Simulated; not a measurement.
Results of a calculation; reference values are marked as such.
Species: Pt3+. Configuration: [Xe] 4f14 5d6.5 6s0.5 (fractional occupations, a model configuration). Level of theory: Dirac Kohn-Sham, Wu-Cohen GGA, spin-unpolarised, spherical densities, finite nucleus; open shells fill j = l - 1/2 first; Fermi nuclear charge, rms radius 5.427 fm (a radial shooting solver on a logarithmic mesh with Libxc functionals).

Unscreened Slater integrals over Kohn-Sham orbitals (cm^-1). Large and small components are both included. Empty in this configuration: 6p1/2.

F0(6s1/2,6s1/2): 85527
F0(6s1/2,5d5/2): 99006
G2(6s1/2,5d5/2): 24876
F0(6s1/2,5d3/2): 99644
G2(6s1/2,5d3/2): 23181
F0(6s1/2,5p3/2): 104250
G1(6s1/2,5p3/2): 9703.2
F0(6s1/2,6p1/2): 78947
G1(6s1/2,6p1/2): 52953
F0(5d5/2,5d5/2): 132730
F2(5d5/2,5d5/2): 69498
F4(5d5/2,5d5/2): 46223
F0(5d5/2,5d3/2): 134650
F2(5d5/2,5d3/2): 70449
G2(5d5/2,5d3/2): 70362
G4(5d5/2,5d3/2): 46813
F0(5d5/2,5p3/2): 149590
F2(5d5/2,5p3/2): 75013
G1(5d5/2,5p3/2): 91095
G3(5d5/2,5p3/2): 56486
F0(5d5/2,6p1/2): 88265
G3(5d5/2,6p1/2): 14152
F0(5d3/2,5d3/2): 136680
F2(5d3/2,5d3/2): 71557
F0(5d3/2,5p3/2): 152520
F2(5d3/2,5p3/2): 77438
G1(5d3/2,5p3/2): 95472
G3(5d3/2,5p3/2): 59202
F0(5d3/2,6p1/2): 88708
G1(5d3/2,6p1/2): 16236
F0(5p3/2,5p3/2): 176460
F2(5p3/2,5p3/2): 95195
F0(5p3/2,6p1/2): 91943
G2(5p3/2,6p1/2): 6311.6
F0(6p1/2,6p1/2): 73985

Timing: the calculation behind this needed 0.18 s of wall time on one thread (processor not recorded).
